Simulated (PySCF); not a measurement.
Si(F)(OH)2(OMe) (CH5FO3Si), SMILES F[Si](OC)(O)O.

The structure is a stationary point at r2SCAN-D4/def2-SVP. The structure was generated by enumeration, and PubChem lists no compound with its InChIKey, so it may never have been made. The values are those of a single conformer.

Two levels are set side by side: TDDFT-PBE/def2-SVPD (PySCF) and TDDFT-ωB97X/def2-SVPD (PySCF). Vertical, same geometry. The lowest singlet is HOMO→LUMO 100 % with PBE and HOMO→LUMO 74 % with the other functional; states are paired by order. Differences are taken from unrounded values.

```csv
quantity,TDDFT-ωB97X
lowest singlet excitation (eV),8.37
lowest triplet excitation (TDA) (eV),8.14
first bright state (f over 0.05) (eV),9.85
its oscillator strength,0.09
```

Task: What does TDDFT-PBE give, and how far is it from TDDFT-ωB97X? (Estimate from the structure and the level; the computed values follow.)

Result: 
```tsv
quantity	TDDFT-PBE	TDDFT-PBE minus TDDFT-ωB97X
lowest singlet excitation (eV)	6.22	-2.14
lowest triplet excitation (TDA) (eV)	6.13	-2.02
first bright state (f over 0.05) (eV)	8.27	-1.58
its oscillator strength	0.05	-0.04
```

Functionals without exact exchange tend to place singlet excitations lower, as here. Differences between two approximate levels are no errors against the true value.

Rough cost on one machine, each run with all the roots and properties that it gave: TDDFT-ωB97X against TDDFT-PBE about 8 times.
